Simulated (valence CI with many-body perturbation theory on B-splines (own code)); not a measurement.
# From CI to CI+MBPT in Bk15+

Calculated by configuration interaction combined with many-body perturbation theory (CI+MBPT): four valence electrons over a frozen Dirac-Fock core [Xe] 4f14 5d10, a basis of 8 s, 8 p, 9 d, 9 f, 6 g, 3 h, 2 i functions for each j, with the one-electron correlation potential Σ1 (screened to all orders), the two-electron term Σ2, the three-electron term Σ3, Breit, model QED; selected single and double excitations, second order for the rest (own B-spline code, finite nucleus).

No measured levels were compared; by estimate terms of the open shell hold to a few per cent of their energy, and close levels can change places; configurations with another count of f electrons can be misplaced by thousands of cm⁻¹. Core correlation moves these levels by up to 31000 cm⁻¹, and in measured spectra 5 to 20 % of such shifts remained as error; rates that hang on mixing are uncertain with them.

Each rung adds one term. CI alone is the Dirac-Coulomb CI over the frozen core; QED comes last and gives the full result, which names the levels. Energies are above (6s^2 6p1/2^2) J=0 on the same rung, in eV. A blank means that the level has no clear partner on that rung.

Levels are named by their leading jj configuration (3d3/2^4 stands for four electrons in 3d with j = 3/2), which in mixed levels can hold well under half, so a name can repeat and another be missing. Letters in brackets count levels of one name in rising energy.

```
                     Level  CI alone       Σ1       Σ2       Σ3    Breit      QED    Full
    (5f5/2 6s^2 6p1/2) J=3     4.476  +0.2349  -1.6185  -0.0398  -0.4719  -0.0794   2.502
    (5f5/2 6s^2 6p1/2) J=2     5.526  +0.2440  -1.6937  -0.0449  -0.4896  -0.0838   3.458
    (5f7/2 6s^2 6p1/2) J=3     7.204  +0.3549  -1.6642  -0.0275  -0.5416  -0.0705   5.255
    (5f7/2 6s^2 6p1/2) J=4     7.392  +0.3630  -1.6120  -0.0797  -0.5805  -0.0795   5.404
        (5f5/2^2 6s^2) J=4    11.314  +0.4549  -3.4629  -0.0068  -0.9261  -0.1559   7.217
        (5f5/2^2 6s^2) J=2    12.517  +0.4654  -3.5110  -0.0021  -0.9225  -0.1568   8.391
    (5f5/2 5f7/2 6s^2) J=5    13.172  +0.5704  -3.4477  -0.0028  -1.0051  -0.1508   9.137
    (5f5/2 5f7/2 6s^2) J=3    13.935  +0.5720  -3.4610  +0.0022  -0.9916  -0.1498   9.907
    (5f5/2 5f7/2 6s^2) J=4    14.034  +0.5652  -3.3699  -0.0123  -0.9813  -0.1471  10.089
        (5f7/2^2 6s^2) J=6    14.713  +0.6393  -3.4507  -0.0037  -1.0451  -0.1457  10.708
        (5f5/2^2 6s^2) J=0    15.759  +0.4992  -3.6387  +0.0117  -0.9269  -0.1547  11.549
    (5f5/2 5f7/2 6s^2) J=2    15.660  +0.5768  -3.5241  +0.0159  -0.9861  -0.1498  11.592
        (5f7/2^2 6s^2) J=4    15.975  +0.6934  -3.3347  +0.0036  -1.0626  -0.1405  12.134
    (5f5/2 5f7/2 6s^2) J=1    16.518  +0.5811  -3.5900  +0.0257  -0.9805  -0.1495  12.405
    (5f5/2 5f7/2 6s^2) J=6    17.142  +0.6336  -3.6625  -0.0011  -1.0408  -0.1458  12.925
        (5f7/2^2 6s^2) J=2    18.136  +0.6926  -3.5151  +0.0123  -1.0514  -0.1411  14.133
        (5f7/2^2 6s^2) J=0    22.023  +0.6910  -3.2256  -0.0053  -1.0139  -0.1407  18.329
    (6s^2 6p1/2 6p3/2) J=1    22.510  +0.3716  +0.2425  +0.0082  -0.2383  +0.0112  22.905
    (6s^2 6p1/2 6p3/2) J=2    23.583  +0.3924  +0.0955  +0.0554  -0.2756  +0.0054  23.856
    (5f5/2 6s^2 6p3/2) J=3    27.577  +0.6122  -1.3400  +0.0292  -0.7159  -0.0716  26.091
    (5f5/2 6s^2 6p3/2) J=2    28.844  +0.6116  -1.3828  -0.0468  -0.6975  -0.0684  27.260
    (5f5/2 6s^2 6p3/2) J=4    28.846  +0.6444  -1.3384  -0.0529  -0.7348  -0.0707  27.294
    (5f5/2 6s^2 6p3/2) J=1    29.635  +0.6248  -1.5124  -0.0605  -0.7134  -0.0723  27.902
    (5f7/2 6s^2 6p3/2) J=3    30.394  +0.7313  -1.3765  +0.0113  -0.7817  -0.0619  28.916
    (5f7/2 6s^2 6p3/2) J=5    30.588  +0.7384  -1.3010  -0.0932  -0.7843  -0.0615  29.086
    (5f7/2 6s^2 6p3/2) J=4    30.941  +0.7071  -1.2759  -0.1235  -0.7781  -0.0658  29.405
    (5f5/2 6s 6p1/2^2) J=2    31.591  +0.3557  -1.3180  -0.0351  -0.3776  -0.3240  29.892
    (5f5/2 6s 6p1/2^2) J=3    32.160  +0.3603  -1.2834  -0.0381  -0.3663  -0.3197  30.513
    (5f5/2^2 6s 6p1/2) J=4                              -0.0693  -0.7900  -0.3871  30.989
    (5f7/2 6s^2 6p3/2) J=2    32.751  +0.7337  -1.3464  -0.1735  -0.7652  -0.0600  31.140
(5f5/2^2 6s 6p1/2) J=2 [a]    35.751  +0.5536  -2.5213  -0.0659  -0.7642  -0.3812  32.572
```

The middle columns are the shifts that each term adds.

(1) How does the ionisation energy move along the ladder, and which term matters most?

Results:

(1) CI alone 274.18, + Σ1 276.78, + Σ2 276.44, + Σ3 276.39, + Breit 276.00, + QED 276.00 eV. The largest step is Σ1, 2.60 eV. NIST lists 279 ± 14 eV (theoretical).

Run time: the run behind this needed 15 min of wall time on one thread of Arm Neoverse N1. The host was shared with other jobs.
